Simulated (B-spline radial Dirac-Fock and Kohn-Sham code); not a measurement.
Method: Dirac-Fock ΔSCF + Breit + QED. Computed with a radial atomic solver. Free neutral atoms.

Question: Order these X-ray lines by photon energy, lowest first.
A. Pb Kβ3
B. Am Kα2
C. Pb Kβ2'
D. Po Kβ2''
E. Bi Kβ2'
F. Md Kα2

Answer: A (84439.9 eV), C (87349.6 eV), E (89837.5 eV), D (92235.9 eV), B (102019.3 eV), F (118083.8 eV).
